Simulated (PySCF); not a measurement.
**The first ionisation energy along the 6p block**

All values are computed (PySCF 2.14, energy differences of UHF-based or UKS calculations, no spin-orbit coupling). Values in eV. The last column holds reference values (NIST; (s) semi-empirical, (t) theoretical, else measured). Unmarked ones compare directly (S terms, centres of terms, or small fine structure); those marked * lie between the lowest fine-structure levels and include a spin-orbit shift.

| element | configurations | UHF | MP2 (valence) | SCS-MP2 (valence) | reference |
| --- | --- | --- | --- | --- | --- |
| Pb (aug-cc-pV5Z-PP with ECP60MDF, ECP) | [Xe] 4f14 5d10 6s2 6p2 → [Xe] 4f14 5d10 6s2 6p1 | 6.562 | 6.862 | 6.798 | 7.417 * |
| Bi (aug-cc-pV5Z-PP with ECP60MDF, ECP) | [Xe] 4f14 5d10 6s2 6p3 → [Xe] 4f14 5d10 6s2 6p2 | 8.202 | 8.596 | 8.477 | 7.286 * |
| At (aug-cc-pV5Z-PP with ECP60MDF, ECP) | [Xe] 4f14 5d10 6s2 6p5 → [Xe] 4f14 5d10 6s2 6p4 | 8.972 | 9.836 | 9.866 | 9.318 * |
| Rn (aug-cc-pV5Z-PP with ECP60MDF, ECP) | [Rn] → [Xe] 4f14 5d10 6s2 6p5 | 10.744 | 11.684 | 11.649 | 10.748 * |

For Pb, Bi, At a determinant mixes LS terms or the coupling is close to jj, so these rows are model values.

"Valence" correlates the outer s and p shells and, in groups 3 to 12 and the f block, the outer d or f shell, open or full, or the next shell where the ion has no valence electron left; the wider scheme adds the next inner shell.
